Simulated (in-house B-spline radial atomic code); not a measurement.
Ionising Th7+ with different functionals

Computed with an all-electron radial atomic-structure program (B-spline basis): scalar-relativistic (spin-free X2C) Hamiltonian, Fermi nucleus of rms radius 5.7848 fm, spin-polarised at highest spin, spherical fractional occupations for the functionals, the average over the highest-spin determinants for Hartree-Fock. The ionisation energy is the difference of two self-consistent energies, [Xe] 4f14 5d10 6s2 6p3 → [Xe] 4f14 5d10 6s2 6p2, without Breit or QED terms; ε is the level of the shell that loses the electron (its least bound occupied spin orbital). There is no spin-orbit coupling in this Hamiltonian.

Hybrids are left out here: with spherical fractional occupations of an open shell their exact exchange keeps a self-interaction that integer-occupation calculations don't have.

| method | rung | ΔSCF (eV) | -ε(6p) (eV) |
| --- | --- | --- | --- |
| Hartree-Fock | Hartree-Fock | 100.01 | 100.32 |
| LDA VWN5 | LDA | 100.65 | 94.16 |
| LDA PW92 | LDA | 100.64 | 94.15 |
| LDA exchange-only | LDA | 99.34 | 92.89 |
| PBE | GGA | 100.41 | 93.99 |
| PBEsol | GGA | 100.50 | 94.07 |
| BLYP | GGA | 100.17 | 93.68 |
| RPBE | GGA | 100.36 | 93.97 |
| PW91 | GGA | 100.50 | 94.07 |
| BP86 | GGA | 100.52 | 94.08 |
| AM05 | GGA | 100.50 | 94.06 |
| OLYP | GGA | 100.64 | 94.23 |
| TPSS | meta-GGA | 100.41 | 94.06 |
| SCAN | meta-GGA | 101.07 | 94.76 |
| r2SCAN | meta-GGA | 100.91 | 94.61 |
| revTPSS | meta-GGA | 100.51 | 94.17 |

(1) How do they compare with the NIST value?

Results:

(1) NIST lists 95 eV ± 2.1 (tabulated theory, ground level to ground level). Errors run from +4.34 to +6.07 eV. The correlated functionals all miss on the same side by more than they spread, so the cause is common to them (spin-orbit coupling, Breit-QED terms, multiplet and fine-structure energies, or a listed next ion that isn't the cheapest removal here) and closeness doesn't rank the functionals. Hartree-Fock also lacks correlation.

Timing: 16 timed runs behind this took 0.31 to 0.63 s of wall time each (median 0.34 s), on one thread (processor not recorded).
